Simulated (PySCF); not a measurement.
Geometries of 2 isomers of CH6O2SeSi, from PBE0-D3(BJ)/def2-SVP geometry optimisation, gas phase in PySCF 2.14.0. One conformer each, no zero-point energy, no frequencies.

Task: Which isomer lies lower at this level?
A.
```xyz
11
angstrom
C     -1.607    0.499   -0.293
Se    -0.270   -0.390    0.775
O     -0.142    0.447    2.151
O     -0.642   -1.962    0.780
Si     1.789   -0.165   -0.369
H     -2.543    0.384    0.272
H     -1.678   -0.005   -1.265
H     -1.341    1.560   -0.386
H      2.750   -0.878    0.509
H      2.086    1.289   -0.485
H      1.637   -0.810   -1.701
```
B.
```xyz
11
angstrom
C     -1.503   -1.125   -0.655
O     -0.989    0.083   -0.165
Si     0.463    0.761   -0.568
O      0.613    2.215    0.190
Se     2.027   -0.758    0.117
H     -0.849   -1.981   -0.414
H     -1.640   -1.099   -1.751
H     -2.485   -1.302   -0.193
H      0.583    1.047   -2.019
H      0.709    2.188    1.147
H      3.112   -0.057   -0.585
```

Result: B. That is `O[Si@H](OC)[SeH]`, 144.2 kcal/mol below the other.

| SMILES | atoms numbered as above | E (Eh) | relative (kcal/mol) | relative (kJ/mol) | dipole (D) |
| --- | --- | --- | --- | --- | --- |
| CO[Si@@H](O)[SeH] | [CH3:1][O:2][Si@@H:3]([OH:4])[SeH:5] | -2882.17410 | 0.0 | 0.0 | 0.64 |
| C[Se](=O)(=O)[SiH3] | [CH3:1][Se:2](=[O:3])(=[O:4])[SiH3:5] | -2881.94423 | 144.2 | 603.5 | 5.10 |

As drawn, the lower has an O–H bond and an Si–O bond, which the higher lacks.

Time and hardware: of two timed runs behind this (PBE0-D3(BJ)/def2-SVP geometry optimisation; inputs of 11 atoms), the shorter took 54 s of wall time and the longer 2.1 min, on one thread of Arm Neoverse V1. The hosts were shared with other jobs.
